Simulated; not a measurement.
`BS[SiH2][SiH2][SiH3]` + `O[SiH3]` → `[SiH3]O[SiH2][SiH3]` + `BS[SiH3]` at 500 K and 1 bar (cleavage of the Si–Si bond).

Computed with an electronic-structure code on PBE0-D4/def2-TZVP structures; ΔE is electronic, products minus reactants. CCSD(T)/CBS adds triple-zeta CCSD(T) − MP2 to the extrapolated MP2 energy (def2 sets, frozen cores). One conformer a species, not always the lowest.

| species | CCSD(T)/CBS energy (Eh) | H − E (kJ/mol) | S (J/(mol·K)) |
| --- | --- | --- | --- |
| `BS[SiH2][SiH2][SiH3]` | -1295.24641 | 283.9 | 513.1 |
| `O[SiH3]` | -366.69042 | 127.4 | 292.9 |
| `[SiH3]O[SiH2][SiH3]` | -947.28799 | 243.7 | 472.4 |
| `BS[SiH3]` | -714.68055 | 162.1 | 357.9 |

H − E and S are ideal-gas, rigid-rotor, harmonic terms from PBE0-D4/def2-TZVP, for one conformer and one mirror image of each species. 1 Eh = 2625.50 kJ/mol, R = 8.31446 J/(mol·K).

By hand: ΔE, ΔH, ΔS and ΔG.

ΔE = (-947.28799) + (-714.68055) − (-1295.24641) − (-366.69042) = -0.03171 Eh = -83.3 kJ/mol. Δ(H − E) = 243.7 + 162.1 − 283.9 − 127.4 = -5.5, so ΔH = -88.8 kJ/mol. ΔS = 472.4 + 357.9 − 513.1 − 292.9 = 24.3 J/(mol·K). ΔG = -88.8 − 500 × (24.3)/1000 = -101.0 kJ/mol.

By hand: the equilibrium constant, and the temperature at which ΔG would vanish if ΔH and ΔS stayed fixed.

log₁₀ K = −ΔG/(RT ln 10) = 10.6. ΔH and −TΔS have one sign here, so there is no such temperature.

ΔH outweighs TΔS. A doubt of 5 kJ/mol in ΔE shifts log₁₀ K by 0.5 here. Other conformers and mirror images would add mixing entropy, several J/(mol·K) or more a flexible species. Modes under 60 cm⁻¹, often nearly free rotors, make the harmonic entropy too high. These are equilibria of isolated gas molecules and say nothing of rates. Largest T1 diagnostic: 0.015 (customary marks: 0.02 for closed shells, 0.045 for open ones).

Wall times of runs on species here (6 to 14 atoms): PBE0-D4/def2-TZVP relaxation (4 runs), 6 s to 3.1 min each; PBE0-D4/def2-TZVP vibrational analysis (4 runs), 22 s to 5.1 min each. They ran on 2 to 4 threads of Arm Neoverse V1 or virtual AMD Turin (where recorded). Some hosts were shared, so the times are rough. The program was a development build.
